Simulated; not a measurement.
Fr I, 87 electrons, occupied as [Rn] 7s1. Method: scalar-relativistic Kohn-Sham, PBE, spin-polarised, spherical densities, finite nucleus; open shells are filled with parallel spins first (spin-orbit coupling, left out, can overturn this in heavy ions); Fermi nuclear charge, rms radius 5.6951 fm; computed with a radial shooting solver on a logarithmic mesh with Libxc functionals.

Radial electron density D(r) = 4 pi r^2 rho(r):

| r (bohr) | D(r) (e/bohr) | spin D(r) |
|---|---|---|
| 0.001317 | 23.98 | 0.000268 |
| 0.001546 | 29.51 | 0.000327 |
| 0.001829 | 36.40 | 0.000398 |
| 0.002146 | 44.08 | 0.000474 |
| 0.002538 | 53.32 | 0.000562 |
| 0.002979 | 63.16 | 0.000649 |
| 0.003524 | 74.36 | 0.000738 |
| 0.004135 | 85.49 | 0.000812 |
| 0.004892 | 97.03 | 0.000865 |
| 0.00574 | 107.1 | 0.000878 |
| 0.006791 | 115.8 | 0.000835 |
| 0.007969 | 121.4 | 0.000726 |
| 0.009427 | 123.6 | 0.000533 |
| 0.01106 | 122.2 | 0.000286 |
| 0.01309 | 117.8 | -0.00000443 |
| 0.01536 | 112.6 | -0.000247 |
| 0.01817 | 109.2 | -0.000372 |
| 0.02132 | 110.9 | -0.000278 |
| 0.02522 | 119.8 | 0.0000943 |
| 0.02959 | 134.7 | 0.000651 |
| 0.03501 | 152.7 | 0.00124 |
| 0.04108 | 165.3 | 0.00150 |
| 0.0486 | 167.2 | 0.00121 |
| 0.05703 | 157.2 | 0.000492 |
| 0.06746 | 141.2 | -0.000160 |
| 0.07917 | 132.4 | 0.0000266 |
| 0.09365 | 138.0 | 0.00125 |
| 0.1099 | 152.4 | 0.00248 |
| 0.13 | 159.6 | 0.00234 |
| 0.1526 | 146.0 | 0.000772 |
| 0.1805 | 116.7 | -0.0000731 |
| 0.2118 | 96.16 | 0.00187 |
| 0.2505 | 97.03 | 0.00485 |
| 0.294 | 108.8 | 0.00423 |
| 0.3478 | 108.5 | 0.000228 |
| 0.4081 | 88.23 | -0.00000578 |
| 0.4828 | 59.67 | 0.00710 |
| 0.5665 | 41.38 | 0.0126 |
| 0.6702 | 34.16 | 0.00703 |
| 0.7865 | 30.85 | -0.00283 |
| 0.9303 | 24.92 | 0.00104 |
| 1.092 | 17.70 | 0.0212 |
| 1.291 | 11.69 | 0.0369 |
| 1.516 | 8.443 | 0.0257 |
| 1.793 | 6.509 | -0.00479 |
| 2.104 | 4.937 | -0.0168 |
| 2.489 | 3.266 | 0.0194 |
| 2.921 | 1.914 | 0.0934 |
| 3.455 | 0.9858 | 0.175 |
| 4.054 | 0.5326 | 0.226 |
| 4.796 | 0.3223 | 0.235 |
| 5.628 | 0.2195 | 0.199 |
| 6.658 | 0.1369 | 0.134 |
| 7.813 | 0.07437 | 0.0740 |
| 9.242 | 0.03181 | 0.0318 |
| 10.85 | 0.01110 | 0.0111 |
| 12.83 | 0.002670 | 0.00267 |
| 15.06 | 0.0004815 | 0.000481 |

D(r) has 4 maxima, at r = 0.00958, 0.0459, 0.127, 0.321 bohr, and minima at 0.0189, 0.0811, 0.228 bohr, inside which lie 1.86, 10.91, 30.04 electrons.

The calculation behind this took 4.6 s (wall time) on one thread (processor not recorded).
